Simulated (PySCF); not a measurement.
These are PBE-D3(BJ)/def2-TZVP // PBE0-D4/def2-TZVP (PySCF) values and carry that method's errors. All species are isolated molecules in the gas phase. One relaxed conformer stands for a flexible species; it need not be the lowest. Excitations are Tamm–Dancoff values on a coarser integration grid. The basis has no diffuse functions, so Rydberg states are missing or too high.

Reference species (SMILES): `CCN=C` (C–N–C–C torsion 122°) (neutral, multiplicity 1).

```
Quantity               Value
-------------------  -------
S1–T1 gap (TDA)      0.86 eV
S1 excitation (TDA)  4.83 eV
HOMO–LUMO gap        4.43 eV
T1 excitation (TDA)  3.97 eV
```

After one change: the S1–T1 gap (TDA) drops by 0.10 eV; the S1 excitation (TDA) rises by 0.05 eV; the HOMO–LUMO gap goes up by 0.37 eV; the T1 excitation (TDA) rises by 0.15 eV.

Problem. Which change was made? The new species is one of these.
A. `C/C=C\N`
B. `C/C=C/N`
C. `C/C=N\C`
D. `C=CNC` (C–C–N–C torsion 152°)

Solution. A, `C/C=C\N`
